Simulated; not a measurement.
`C[O][Al]([OH])[CH2]Cl` + `O[SiH3]` → `C[O][Al]([OH])[O][SiH3]` + `CCl`  (ligand exchange at the Al–C bond)

Calculated with an electronic-structure code (gas phase, PBE0-D4/def2-TZVP geometries, no zero-point term in ΔE). CCSD(T)/CBS is the MP2 limit (def2-TZVPP, def2-QZVPP) plus CCSD(T) − MP2 in def2-TZVPP, frozen cores. This one scheme is used for every species. DFT in def2-TZVPP. B3LYP here is the variant with VWN-RPA as its local correlation; programs differ in this. Each species was taken in one conformer, which may not be the lowest.

| level | ΔE (kJ/mol) |
| --- | --- |
| B3LYP-D4 | -161.8 |
| HF/def2-QZVPP | -187.3 |

Q: What does CCSD(T)/CBS give? (Best estimate.)

A: The calculation gave: -160.9 kJ/mol. The listed levels differ from it by -0.9, -26.4 kJ/mol.

Largest T1 diagnostic among the species: 0.012.

From PBE to PBE0 (25 % exact exchange), in def2-TZVPP and without D4, ΔE moves by −8.0 kJ/mol. In def2-TZVPP, CCSD(T) changes the Hartree–Fock value by +23.2 kJ/mol (the triples alone add +4.4 kJ/mol) and MP2 changes it by +21.2 kJ/mol.

CCSD(T)/CBS has its own doubt, a few kJ/mol and more with outer-core shells, so smaller differences from it don't rank the levels.

Wall times of runs on species here (5 to 13 atoms): PBE0-D4/def2-TZVPP single point (4 runs), 1 to 3.6 s each on 2 threads, plus one NVIDIA H100 GPU for 2 of the runs; CCSD(T)/def2-QZVPP single point, 28 s on 2 threads. The processor was AMD EPYC 7R13 (where recorded). Some hosts and some GPUs were shared, and the program was a development build.
